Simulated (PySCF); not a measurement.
H2BFO2, singlet, at the geometry optimised at the base level. Base run: HF/3-21G, frequencies in PySCF.

PySCF was given this input:
```python
from pyscf import gto, scf
from pyscf.hessian import thermo

mol = gto.Mole()
mol.atom = '''
    B    -0.035271   -0.003798    0.007326
    F     1.290324    0.138938   -0.268004
    O    -0.420326   -0.748071    1.081781
    H     0.239844   -1.168758    1.640517
    O    -0.955499    0.599926   -0.796017
    H    -0.669801    1.122461   -1.551214
'''
mol.basis = '3-21g'
mol.charge = 0
mol.spin = 0
mol.verbose = 3
mol.build()

mf = scf.RHF(mol)
mf.kernel()
hess = mf.Hessian().kernel()
freq = thermo.harmonic_analysis(mf.mol, hess)
print('frequencies / cm-1', freq['freq_wavenumber'].round(1))
th = thermo.thermo(mf, freq['freq_au'], 298.15, 101325)
thermo.dump_thermo(mf.mol, th)
```

The base run was repeated with changes; each row names its change, and settings that it needs were set with it.

```json
[
 {"change": "base", "lowest frequency (cm⁻¹, imaginary negative)": "448", "highest frequency (cm⁻¹)": "3959", "ZPE (kcal/mol)": "23.89", "G - E (kcal/mol)": "7.77", "S (cal/mol/K)": "64.6", "symmetry number": "2"},
 {"change": "geometry = the start, not optimised at this level", "lowest frequency (cm⁻¹, imaginary negative)": "404", "highest frequency (cm⁻¹)": "4027", "ZPE (kcal/mol)": "24.31", "G - E (kcal/mol)": "8.16", "S (cal/mol/K)": "64.9", "symmetry number": "2"},
 {"change": "rotations projected out = off", "lowest frequency (cm⁻¹, imaginary negative)": "-1", "highest frequency (cm⁻¹)": "3959", "ZPE (kcal/mol)": "23.89", "G - E (kcal/mol)": "7.77", "S (cal/mol/K)": "64.6", "symmetry number": "2"},
 {"change": "pressure (Pa) = 100", "lowest frequency (cm⁻¹, imaginary negative)": "448", "highest frequency (cm⁻¹)": "3959", "ZPE (kcal/mol)": "23.89", "G - E (kcal/mol)": "3.67", "S (cal/mol/K)": "78.3", "symmetry number": "2"},
 {"change": "basis, same geometry = STO-3G", "lowest frequency (cm⁻¹, imaginary negative)": "?", "highest frequency (cm⁻¹)": "?", "ZPE (kcal/mol)": "?", "G - E (kcal/mol)": "?", "S (cal/mol/K)": "?", "symmetry number": "2"},
 {"change": "basis, same geometry = cc-pVDZ", "lowest frequency (cm⁻¹, imaginary negative)": "495", "highest frequency (cm⁻¹)": "3949", "ZPE (kcal/mol)": "24.38", "G - E (kcal/mol)": "8.37", "S (cal/mol/K)": "63.5", "symmetry number": "2"},
 {"change": "isotope = D at atom 4", "lowest frequency (cm⁻¹, imaginary negative)": "351", "highest frequency (cm⁻¹)": "3959", "ZPE (kcal/mol)": "21.78", "G - E (kcal/mol)": "-", "S (cal/mol/K)": "-", "symmetry number": "-"},
 {"change": "geometry = optimised, then displaced by 0.05 Å", "lowest frequency (cm⁻¹, imaginary negative)": "-1510", "highest frequency (cm⁻¹)": "5468", "ZPE (kcal/mol)": "23.68", "G - E (kcal/mol)": "7.29", "S (cal/mol/K)": "64.2", "symmetry number": "1"},
 {"change": "temperature (K) = 100", "lowest frequency (cm⁻¹, imaginary negative)": "448", "highest frequency (cm⁻¹)": "3959", "ZPE (kcal/mol)": "23.89", "G - E (kcal/mol)": "19.45", "S (cal/mol/K)": "52.4", "symmetry number": "2"}
]
```

Task: Complete the blanks.

Result: 
- basis, same geometry = STO-3G, lowest frequency (cm⁻¹, imaginary negative): -477
- basis, same geometry = STO-3G, highest frequency (cm⁻¹): 4547
- basis, same geometry = STO-3G, ZPE (kcal/mol): 23.96
- basis, same geometry = STO-3G, G - E (kcal/mol): 7.95
- basis, same geometry = STO-3G, S (cal/mol/K): 63.3

Harmonic values, unscaled, for an ideal gas; the base geometry was optimised at the base level, and rows that don't name a geometry use it. That geometry (planar, both O–H bonds syn to F) is not a stationary point in the other bases, so the imaginary STO-3G frequency does not mark a true saddle point. Imaginary modes are left out of ZPE, G and S, so these values in rows that have such modes are not comparable with those of the base run.
